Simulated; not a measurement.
All-electron atom: Rf2+ in [Rn] 5f14 6d2 (not the ground configuration). Calculated with a radial shooting solver on a logarithmic mesh with Libxc functionals: scalar-relativistic Kohn-Sham, r2SCAN, spin-polarised, spherical densities, finite nucleus; open shells are filled with parallel spins first (spin-orbit coupling, left out, can overturn this in heavy ions); meta-GGA in the generalised Kohn-Sham scheme; Fermi nuclear charge, rms radius 5.95 fm (estimated from 0.836 A^(1/3) + 0.57 fm).

Unscreened Slater integrals over Kohn-Sham orbitals (eV). They are taken over the spin-up orbitals.

F0(6d,6d): 10.695
F2(6d,6d): 5.6216
F4(6d,6d): 3.7117
F0(6d,5f): 13.492
F2(6d,5f): 3.8493
F4(6d,5f): 1.9149
G1(6d,5f): 1.7647
G3(6d,5f): 1.3894
G5(6d,5f): 1.0645
F0(6d,6p): 12.650
F2(6d,6p): 5.8525
G1(6d,6p): 6.3285
G3(6d,6p): 3.9442
F0(6d,6s): 13.228
G2(6d,6s): 2.8259
F0(5f,5f): 26.297
F2(5f,5f): 13.077
F4(5f,5f): 8.5732
F6(5f,5f): 6.3119
F0(5f,6p): 19.454
F2(5f,6p): 8.0991
G2(5f,6p): 4.7535
G4(5f,6p): 3.5759
F0(5f,6s): 23.042
G3(5f,6s): 6.6822
F0(6p,6p): 16.793
F2(6p,6p): 9.1722
F0(6p,6s): 18.544
G1(6p,6s): 11.120
F0(6s,6s): 21.295

Derived for the open shells (J is the average intra-shell exchange parameter used in DFT+U). 6d: Racah B = F2/49 - 5 F4/441 = 0.07264 eV, C = 35 F4/441 = 0.2946 eV, C/B = 4.06, F4/F2 = 0.660, J = (F2 + F4)/14 = 0.6667 eV.

Cost: the run behind this took 0.33 s (wall time) on one thread (processor not recorded).
